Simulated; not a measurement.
Results of a calculation; reference values are marked as such.
Fractional charge and spin in the 7s shell of neptunium: the spin-up occupation runs from 0 to 1 and the spin-down occupation from 0 to 1; the fullest corner is Np, [Rn] 5f(up 2, down 2) 6d(up 0.5, down 0.5) 7s(up 1, down 1). Level of theory: scalar-relativistic Kohn-Sham, PBE, spin-polarised, spherical densities, finite nucleus; Fermi nuclear charge, rms radius of each element as measured or else 0.836 A^(1/3) + 0.57 fm (a radial shooting solver on a logarithmic mesh with Libxc functionals). Energy (eV) minus the two flat planes that join the four corners (they meet along the diagonal where the two added fractions sum to one electron); zero is where a piecewise linear energy would lie.

| down \ up | 0 | 0.25 | 0.5 | 0.75 | 1 |
|---|---|---|---|---|---|
| 0 | 0.000 | -0.510 | -0.675 | -0.503 | 0.000 |
| 0.25 | -0.510 | -0.632 | -0.419 | 0.123 | -0.454 |
| 0.5 | -0.675 | -0.419 | 0.164 | -0.374 | -0.599 |
| 0.75 | -0.503 | 0.123 | -0.374 | -0.560 | -0.445 |
| 1 | 0.000 | -0.454 | -0.599 | -0.445 | 0.000 |

Corners above the fullest one (they belong to Np+ and the next ion): (up 1, down 0) 6.643 eV, (up 0, down 1) 6.643 eV, (up 0, down 0) 19.046 eV. With half an added electron in each spin the energy lies 0.164 eV from the planes, and with half an added electron in spin up alone -0.675 eV. The planes are only a guide here: the flat-plane condition holds for ground states with one frontier orbital, while this shell lies below other occupied shells, so the corners above the fullest one are inner-hole states and not the ground states of those ions.

Time and hardware: 15 timed runs behind this took 0.38 to 0.43 s of wall time each (median 0.4 s), on one thread (processor not recorded).
